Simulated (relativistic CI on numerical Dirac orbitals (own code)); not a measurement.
# Level scheme of Db XLIV

Computed by Dirac-Coulomb-Breit CI, orbitals from a KLI potential per configuration, QED by a radiative potential, unscaled Slater integrals (own radial code, finite nucleus).

CI space (outside the closed core [Kr] 4d10): 4f14.5s2, 4f14.5s.5p, 4f14.5s.5d, 4f14.5s.5f, 4f14.5s.5g, 4f14.5p.5d, 4f13.5s2.5p, 4f14.5p2, 4f13.5p3, 4f14.5d2, 4f13.5p.5d2, 4f14.5f2, 4f13.5p.5f2, 4f14.5p.5f, 4f13.5p2.5f. Double excitations out of closed p, d and f shells are left out; levels of such configurations are missing from the list, as are those of other unlisted configurations, and high levels can miss mixing partners.

| No. | Configuration | Term | J | E (eV) | % | Next component (%) | Lifetime (s) | jj configuration (%) |
| --- | --- | --- | --- | --- | --- | --- | --- | --- |
| 1 | 4f14.5s2 | 1S | 0 | 0.000 | 100 |  |  | closed (100) |
| 2 | 4f14.5s.5p | 3P° | 0 | 86.696 | 100 |  |  | 5s 5p1/2 (100) |
| 3 | 4f14.5s.5p | 3P° | 1 | 93.649 | 71 | 28 1P° | 3.02e-11 | 5s 5p1/2 (100) |
| 4 | 4f14.5p2 | 3P | 0 | 195.862 | 68 | 31 1S | 5.62e-12 | 5p1/2^2 (100) |
| 5 | 4f14.5s.5p | 3P° | 2 | 265.800 | 100 |  | 3.00e-08 | 5s 5p3/2 (100) |
| 6 | 4f14.5s.5p | 1P° | 1 | 278.886 | 71 | 29 3P° | 4.13e-13 | 5s 5p3/2 (100) |
| 7 | 4f14.5p2 | 3P | 1 | 368.354 | 100 |  | 5.36e-13 | 5p1/2 5p3/2 (100) |
| 8 | 4f14.5p2 | 1D | 2 | 369.767 | 64 | 33 3P | 8.26e-13 | 5p1/2 5p3/2 (97) |
| 9 | 4f13.5s2.5p | 3D | 3 | 395.978 | 56 | 29 3F | 1.54e-08 | 4f7/2^7 5p1/2 (100) |
| 10 | 4f13.5s2.5p | 3G | 4 | 396.589 | 42 | 33 1G | 2.65e-03 | 4f7/2^7 5p1/2 (100) |
| 11 | 4f14.5s.5d | 3D | 1 | 418.630 | 100 |  | 3.26e-13 | 5s 5d3/2 (100) |
| 12 | 4f14.5s.5d | 3D | 2 | 421.286 | 54 | 20 1D | 3.86e-13 | 5s 5d3/2 (72) |
| 13 | 4f13.5s2.5p | 3G | 3 | 421.603 | 74 | 18 1F | 1.29e-07 | 4f5/2^5 4f7/2^8 5p1/2 (100) |
| 14 | 4f13.5s2.5p | 3F | 2 | 424.027 | 33 | 25 1D | 1.17e-12 | 4f5/2^5 4f7/2^8 5p1/2 (75) |
| 15 | 4f14.5s.5d | 3D | 3 | 450.344 | 100 |  | 1.33e-12 | 5s 5d5/2 (100) |
| 16 | 4f14.5s.5d | 1D | 2 | 456.474 | 70 | 27 3D | 1.14e-12 | 5s 5d5/2 (96) |
| 17 | 4f14.5p.5d | 3F° | 2 | 510.670 | 75 | 20 1D° | 8.29e-12 | 5p1/2 5d3/2 (100) |
| 18 | 4f14.5p.5d | 3D° | 1 | 524.308 | 52 | 31 1P° | 2.44e-13 | 5p1/2 5d3/2 (100) |
| 19 | 4f14.5p2 | 3P | 2 | 548.673 | 64 | 35 1D | 2.78e-13 | 5p3/2^2 (99) |
| 20 | 4f14.5p.5d | 3P° | 2 | 549.792 | 48 | 34 3D° | 1.22e-12 | 5p1/2 5d5/2 (100) |
| 21 | 4f14.5p.5d | 3F° | 3 | 550.182 | 50 | 28 1F° | 1.58e-12 | 5p1/2 5d5/2 (99) |
| 22 | 4f14.5p2 | 1S | 0 | 555.428 | 68 | 32 3P | 3.01e-13 | 5p3/2^2 (100) |
| 23 | 4f13.5s2.5p | 3G | 5 | 575.014 | 100 |  | 2.91e-08 | 4f7/2^7 5p3/2 (100) |
| 24 | 4f13.5s2.5p | 1D | 2 | 575.738 | 54 | 43 3D | 1.44e-09 | 4f7/2^7 5p3/2 (99) |
| 25 | 4f13.5s2.5p | 1F | 3 | 577.277 | 43 | 39 3D | 6.98e-09 | 4f7/2^7 5p3/2 (100) |
| 26 | 4f13.5s2.5p | 3F | 4 | 578.994 | 71 | 24 1G | 2.79e-08 | 4f7/2^7 5p3/2 (100) |
| 27 | 4f13.5s2.5p | 3D | 1 | 599.158 | 100 |  | 2.16e-09 | 4f5/2^5 4f7/2^8 5p3/2 (100) |
| 28 | 4f13.5s2.5p | 3G | 4 | 601.572 | 53 | 42 1G | 2.87e-08 | 4f5/2^5 4f7/2^8 5p3/2 (100) |
| 29 | 4f13.5s2.5p | 3F | 2 | 602.994 | 54 | 33 3D | 3.25e-09 | 4f5/2^5 4f7/2^8 5p3/2 (99) |
| 30 | 4f13.5s2.5p | 3F | 3 | 604.386 | 49 | 25 1F | 2.36e-08 | 4f5/2^5 4f7/2^8 5p3/2 (100) |
| 31 | 4f14.5s.5f | 3F° | 2 | 632.369 | 100 |  | 7.65e-13 | 5s 5f5/2 (100) |
| 32 | 4f14.5s.5f | 3F° | 3 | 632.541 | 70 | 28 1F° | 1.01e-12 | 5s 5f5/2 (96) |
| 33 | 4f14.5s.5f | 3F° | 4 | 640.350 | 99 | 1 4f14.5p.5d 3F° | 1.23e-12 | 5s 5f7/2 (99) |
| 34 | 4f14.5s.5f | 1F° | 3 | 643.756 | 68 | 30 3F° | 1.04e-12 | 5s 5f7/2 (96) |
| 35 | 4f14.5p.5d | 3D° | 2 | 694.417 | 50 | 26 1D° | 2.11e-13 | 5p3/2 5d3/2 (99) |
| 36 | 4f14.5p.5d | 3P° | 0 | 696.731 | 100 |  | 2.17e-13 | 5p3/2 5d3/2 (100) |
| 37 | 4f14.5p.5d | 3P° | 1 | 698.100 | 60 | 36 3D° | 2.13e-13 | 5p3/2 5d3/2 (99) |
| 38 | 4f14.5p.5d | 3F° | 3 | 699.644 | 47 | 30 1F° | 1.99e-13 | 5p3/2 5d3/2 (93) |
| 39 | 4f14.5p.5d | 3F° | 4 | 720.068 | 99 | 1 4f14.5s.5f 3F° | 5.31e-13 | 5p3/2 5d5/2 (99) |
| 40 | 4f14.5p.5d | 3P° | 2 | 725.357 | 46 | 40 1D° | 4.36e-13 | 5p3/2 5d5/2 (99) |
| 41 | 4f14.5p.5f | 3G | 3 | 725.812 | 73 | 19 1F | 7.78e-13 | 5p1/2 5f5/2 (99) |
| 42 | 4f14.5p.5f | 3F | 2 | 731.290 | 46 | 31 1D | 7.79e-13 | 5p1/2 5f5/2 (99) |
| 43 | 4f14.5p.5d | 3D° | 3 | 735.627 | 58 | 41 1F° | 3.08e-13 | 5p3/2 5d5/2 (95) |
| 44 | 4f14.5p.5f | 3G | 4 | 737.159 | 42 | 31 1G | 1.27e-12 | 5p1/2 5f7/2 (98) |
| 45 | 4f14.5p.5f | 3D | 3 | 737.494 | 53 | 30 3F | 9.82e-13 | 5p1/2 5f7/2 (100) |
| 46 | 4f14.5p.5d | 1P° | 1 | 737.802 | 65 | 22 3P° | 3.89e-13 | 5p3/2 5d5/2 (99) |
| 47 | 4f13.5p3 | 3G | 5 | 775.595 | 52 | 24 5F |  | 4f7/2^7 5p3/2 (99) |
| 48 | 4f13.5p3 | 3D | 2 | 776.366 | 31 | 28 1D |  | 4f7/2^7 5p3/2 (99) |
| 49 | 4f13.5p3 | 3F | 3 | 777.746 | 35 | 29 3D |  | 4f7/2^7 5p3/2 (99) |
| 50 | 4f13.5p3 | 3F | 4 | 779.498 | 50 | 18 1G |  | 4f7/2^7 5p3/2 (99) |
| 51 | 4f13.5p3 | 3D | 1 | 800.398 | 60 | 23 5F |  | 4f5/2^5 4f7/2^8 5p3/2 (99) |
| 52 | 4f13.5p3 | 3G | 4 | 802.815 | 27 | 24 1G |  | 4f5/2^5 4f7/2^8 5p3/2 (99) |
| 53 | 4f13.5p3 | 3F | 2 | 804.124 | 47 | 20 5F |  | 4f5/2^5 4f7/2^8 5p3/2 (99) |
| 54 | 4f13.5p3 | 3F | 3 | 805.518 | 33 | 30 3G |  | 4f5/2^5 4f7/2^8 5p3/2 (99) |
| 55 | 4f14.5s.5g | 3G | 4 | 811.094 | 87 | 13 1G | 1.53e-12 | 5s 5g7/2 (87) |
| 56 | 4f14.5s.5g | 3G | 3 | 811.375 | 99 |  | 1.28e-12 | 5s 5g7/2 (99) |
| 57 | 4f14.5s.5g | 3G | 5 | 811.758 | 100 |  | 1.73e-12 | 5s 5g9/2 (100) |
| 58 | 4f14.5s.5g | 1G | 4 | 814.750 | 85 | 13 3G | 1.46e-12 | 5s 5g9/2 (86) |
| 59 | 4f14.5d2 | 3F | 2 | 843.624 | 72 | 24 1D | 1.63e-13 | 5d3/2^2 (99) |
| 60 | 4f14.5d2 | 3P | 0 | 850.533 | 68 | 32 1S | 1.61e-13 | 5d3/2^2 (99) |
| 61 | 4f14.5d2 | 3F | 3 | 873.107 | 97 | 1 4f14.5p.5f 3F | 2.78e-13 | 5d3/2 5d5/2 (97) |
| 62 | 4f14.5d2 | 1G | 4 | 875.695 | 70 | 19 3F | 3.08e-13 | 5d3/2 5d5/2 (89) |
| 63 | 4f14.5d2 | 3P | 2 | 876.221 | 46 | 29 1D | 2.69e-13 | 5d3/2 5d5/2 (97) |
| 64 | 4f14.5d2 | 3P | 1 | 878.197 | 100 |  | 2.56e-13 | 5d3/2 5d5/2 (100) |
| 65 | 4f14.5d2 | 3F | 4 | 901.427 | 66 | 13 4f14.5p.5f 3F | 8.94e-13 | 5d5/2^2 (77) |
| 66 | 4f14.5d2 | 3P | 2 | 905.594 | 33 | 24 4f14.5p.5f 3F | 4.82e-13 | 5d5/2^2 (54) |
| 67 | 4f14.5p.5f | 3F | 3 | 905.616 | 39 | 34 1F | 3.17e-13 | 5p3/2 5f5/2 (95) |
| 68 | 4f14.5p.5f | 3D | 1 | 909.599 | 100 |  | 3.21e-13 | 5p3/2 5f5/2 (100) |
| 69 | 4f14.5p.5f | 3G | 4 | 910.576 | 49 | 34 3F | 3.00e-13 | 5p3/2 5f5/2 (69) |
| 70 | 4f14.5p.5f | 3D | 2 | 910.611 | 47 | 20 3F | 3.80e-13 | 5p3/2 5f5/2 (55) |

Energies count from the lowest computed level; ° marks odd parity; lifetimes are radiative, by E1, M1, E2, M2, E3 decay to levels of this space only; some are left blank where a channel outside the calculation adds to the decay or the decay crosses a small, uncertain gap. Filled j subshells are mostly left out of the jj labels.

The mean weight of the leading LS term, summed over parents, in these 70 levels is 67 %, and that of the leading jj configuration (from the same eigenvectors) 96 %, so jj coupling describes them better and the LS labels are nominal.

At this charge energies of transitions that change n are usually good to better than 1 %, and those within a shell (Δn = 0) to a few per cent.

LS names give the leading component of a level, which can be under half, so a name can repeat, a term be missing and a line seem to break the LS rules.

The calculation behind this needed 1.6 s (wall time) on one thread of Arm Neoverse V2. The host was shared with other jobs.
